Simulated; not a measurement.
Species: the vanadium ion V2+. Configuration: [Ar] 3d3.

Calculated with a radial shooting solver on a logarithmic mesh with Libxc functionals: scalar-relativistic Kohn-Sham, PBE, spin-polarised, spherical densities, finite nucleus; open shells are filled with parallel spins first; Fermi nuclear charge, rms radius 3.6002 fm.

Energy parts (eV):
total: -25803.710
kinetic: 26043.645
electron-nucleus: -61076.033
Hartree: 10449.448
exchange-correlation: -1220.770

Orbitals (lengths in bohr, moments of r in powers of bohr; r(90%) holds 90 % of the orbital's charge):
orbital,occ.,eigenvalue (eV),r(90%)
1s up,1,-5381.069,0.119
1s down,1,-5381.090,0.119
2s up,1,-619.1497,0.479
2s down,1,-618.1339,0.478
2p up,3,-519.5882,0.451
2p down,3,-518.8107,0.450
3s up,1,-87.8689,1.42
3s down,1,-84.8713,1.42
3p up,3,-61.6710,1.56
3p down,3,-58.7063,1.57
3d up,3,-22.3431,2.23
3d down,0,-19.5692,2.31
4s up,0,-18.2880,4.06
4p up,0,-13.3554,4.80

The highest occupied level is 3d up at -22.343 eV. Spin moment in Bohr magnetons: 3. The density falls to 0.001 e/bohr^3 at r = 3.13 bohr. The electron density at the nucleus is 9942 e/bohr^3 (large components only). For comparison, the ionisation energy in NIST's Atomic Spectra Database is 29.311 eV (measured). In exact Kohn-Sham theory the highest level is minus the ionisation energy, but local and semilocal functionals leave it too shallow, through self-interaction and a potential that decays too fast; potentials with the right tail come closer. Summed over all electrons, <r^2> = 16.69 bohr^2, which gives a Langevin (diamagnetic) susceptibility term of -13.2 x 10^-6 cm^3/mol. The spin density at the nucleus is -0.788 e/bohr^3 (1s -0.001, 2s -1.011, 3s 0.223).

Cost: the calculation behind this needed 0.2 s of wall time on one thread of Arm Neoverse N1. The host was shared with other jobs, which can slow a run.
